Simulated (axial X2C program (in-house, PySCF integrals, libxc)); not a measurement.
**Excited states of GeAt⁺ by EOM-EE-CCSD**

Computed with an axial X2C code built on PySCF integrals: two-component X2C with atomic mean-field Coulomb and Gaunt terms, Gaussian nuclei, basis At dyall-acv3z, Ge dyall-acv3z with contracted cores.

R = 2.517 Å (near the PBE0 minimum at charge 1 of the determinant lowest at the starting distance; the state shown can have its own minimum elsewhere).

Hartree–Fock spinors of GeAt⁺ (one of each Kramers pair; a window near the gap, which can cut inner shells):

| ω | occupied | ε (eV) | character |
| --- | --- | --- | --- |
| 1/2 | yes | -31.89 | 73% At s, 9% Ge p, 7% Ge d |
| 1/2 | yes | -23.04 | 60% Ge s, 25% At p, 7% At s |
| 1/2 | yes | -18.01 | 71% At p, 11% Ge p, 8% Ge s |
| 1/2 | yes | -15.22 | 51% At p, 36% Ge p, 5% Ge s |
| 3/2 | yes | -14.62 | 71% At p, 16% Ge p, 7% Ge d |
| 1/2 | no | -5.82 | 75% Ge p, 12% At d, 6% At p |
| 3/2 | no | -5.72 | 66% Ge p, 12% At d, 12% At p |
| 1/2 | no | -3.28 | 41% Ge p, 23% At p, 11% Ge d |
| 1/2 | no | -2.59 | 60% Ge s, 24% At s, 7% Ge d |
| 1/2 | no | -1.77 | 73% Ge p, 25% At p |
| 3/2 | no | -1.76 | 76% Ge p, 22% At p |

Vertical excitation energies from the closed-shell determinant state of GeAt⁺:

```tsv
Ω	excitation (eV)	cm⁻¹	hole of the leading pair	particle of the leading pair	weight of the pair (for Ω = 0 its time-reversed partner can hold as much again)	singles weight
0⁻	2.408	19425	33% Ge pσ, 25% At pσ, 19% At pπ	77% Ge pπ, 10% At dπ	0.35	0.94
1	2.430	19596	71% At pπ, 16% Ge pπ, 7% Ge dπ	74% Ge pπ, 12% At dπ, 6% At pπ	0.76	0.92
0⁺	2.627	21192	35% Ge pσ, 27% At pσ, 13% Ge sσ	78% Ge pπ, 9% At dπ	0.44	0.94
2	2.639	21288	71% At pπ, 16% Ge pπ, 7% Ge dπ	75% Ge pπ, 12% At dπ, 6% At pπ	0.82	0.91
1	2.669	21525	33% Ge pσ, 26% At pσ, 18% At pπ	77% Ge pπ, 10% At dπ	0.66	0.93
3	2.732	22037	71% At pπ, 16% Ge pπ, 7% Ge dπ	67% Ge pπ, 14% At pπ, 12% At dπ	0.93	0.93
0⁻	2.799	22578	71% At pπ, 16% Ge pπ, 7% Ge dπ	67% Ge pπ, 14% At pπ, 12% At dπ	0.34	0.93
```

This point took 26 s on 1 thread of Arm Neoverse V1, with other jobs on the host.

Reference electrons by ω block (each with its −ω partner): 1/2: 34, 3/2: 17, 5/2: 6, 7/2: 1. 10 electrons of GeAt⁺ correlated (inner shells frozen), 88 natural virtual spinors (a truncated set); levels can be off by some tenths of an eV. Roots sought by Ω: (0: 5, 1: 4, 2: 3, 3: 1); rows need 60 % singles weight and stop where some Ω has no more roots. Missing are any skipped roots, higher Ω and states of a further excitation; these come out far too high here and may in truth be low or lowest. T1 of the reference 0.028 (Lee–Taylor). Number of frozen shells: At 5 s, 4 p, 3 d, 1 f; Ge 3 s, 2 p, 1 d. Large amplitudes in the reference (orbital relaxation or multireference character) lower the reliability.
